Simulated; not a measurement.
Reactions of C₅H₈ (`C=CC=CC`).

Isolated molecules relaxed with PBE0-D4/def2-TZVP; ΔE leaves out vibrations. CBS: MP2 limit from def2 TZ/QZ plus the TZ coupled-cluster correction, frozen cores. This one scheme is used for every species. Double bonds are as drawn, so ΔE can hold a change between cis and trans. DFT in def2-TZVPP. def2 core potentials past Kr. For I outer-core shells are correlated without core-valence functions, which leaves a few kJ/mol of doubt a bond. Each species was taken in one conformer, which may not be the lowest.

```csv
reaction,CCSD(T)/CBS(def2) (kcal/mol)
`C=C/C=C/C` → `C#CCCC`,15.6
`C=C/C=C/C` + `N=C=C=O` → `CN=C=C=O` + `C=CC=C`,?
`C=C/C=C/C` + HI → `C/C=C/I` + ethylene,?
`C=C/C=C/C` + `[AlH2][SH]` → `C/C=C\[S][AlH2]` + ethylene,?
`C=C/C=C/C` → `C=C=CCC`,15.3
`C=C/C=C/C` + H–F → `C=C/C=C\F` + CH₄,10.3
`C=C/C=C/C` + `SBCl` → `C=CB(S)Cl` + propene,-6.4
`C=C/C=C/C` + `S[Si](Cl)(Cl)Cl` → `C=CS[Si](Cl)(Cl)Cl` + propene,9.1
`C=C/C=C/C` + `C[SiH](O)S` → `CO[SiH](C)S` + `C=CC=C`,16.1
`C=C/C=C/C` → `CC=C1CC1`,20.0
```

(1) Fill in the missing values. (Estimate.)

Largest T1 diagnostic: 0.019, for `N=C=C=O`.

Results:

(1) The calculation gave: `C=C/C=C/C` + `N=C=C=O` → `CN=C=C=O` + `C=CC=C`: +5.8 kcal/mol; `C=C/C=C/C` + HI → `C/C=C/I` + ethylene: +8.3 kcal/mol; `C=C/C=C/C` + `[AlH2][SH]` → `C/C=C\[S][AlH2]` + ethylene: +10.1 kcal/mol.

Wall-clock times of runs on species here (2 to 13 atoms): PBE0-D4/def2-TZVPP single point (22 runs), 0.15 to 8 s each on 2 to 4 threads, plus one NVIDIA H100 GPU for 2 of the runs; PBE0-D4/def2-TZVP vibrational analysis (16 runs), 1.2 s to 2.6 min each on 2 to 4 threads. They ran on various AMD EPYC, Arm Neoverse and Intel Xeon processors (where recorded). Some hosts and some GPUs were shared, so the times are rough. The program was a development build.
